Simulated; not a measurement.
# Abstraction of Cl: C2H5Cl2In + GeHCl2 → C2H5ClIn + GeHCl3

Species: C2H5Cl2In `C[CH2][In]([Cl])[Cl]`, singlet; GeHCl2 `[Cl][GeH][Cl]`, doublet; C2H5ClIn `C[CH2][In][Cl]`, doublet; GeHCl3 `[Cl][GeH]([Cl])[Cl]`, singlet. A radical takes Cl: the energy is the difference in strength between the In–Cl bond broken and the Ge–Cl bond made.

Shapes, held fixed at every level: PBE0-D4/def2-TZVP. Flexible molecules stand in one conformer, not always the lowest. Programs: an electronic-structure code. Electronic energies: no zero-point or thermal term.

(1) Estimate ΔE of this reaction.

## Answers

(1) The highest level, CCSD(T)/def2-TZVPP, gives ΔE = -19.3 kJ/mol; the levels span -19.3 to -8.5. The column of differences is taken from that level and isn't an error. No measured value is set beside it here. Spin contamination: C2H5ClIn (⟨S²⟩ up to 0.80). Open shells run unrestricted unless RO is named. For atoms past krypton def2 sets carry core potentials with scalar relativity. Relativity is left out for Ge unless named. Correlated rows may include outer-core shells of Ge, In, which these sets cover unevenly.

```tsv
level	kind	ΔE (kJ/mol)	less CCSD(T)/def2-TZVPP
HF/def2-TZVPP	Hartree–Fock	-8.5	+10.8
r2SCAN-D4/def2-TZVPP	meta-GGA	-17.9	+1.4
PBE0-D4/def2-TZVPP	global hybrid	-18.1	+1.2
wB97X-V/def2-TZVPP	range-separated hybrid	-12.0	+7.3
MP2/def2-TZVPP	perturbation theory	-17.6	+1.7
CCSD/def2-TZVPP	coupled cluster or CI	-19.3	0.0
CCSD(T)/def2-TZVPP	coupled cluster or CI	-19.3	0.0
```

Cost: 18 timed runs behind this (inputs of 4 to 10 atoms) needed 4.3 s to 2.7 min of wall time each (median 14 s), on 2 threads of AMD EPYC 7R13 (where recorded), plus one NVIDIA H100 GPU for 3 of the runs. Some hosts and some GPUs were shared, so the times are rough. The program was a development build.
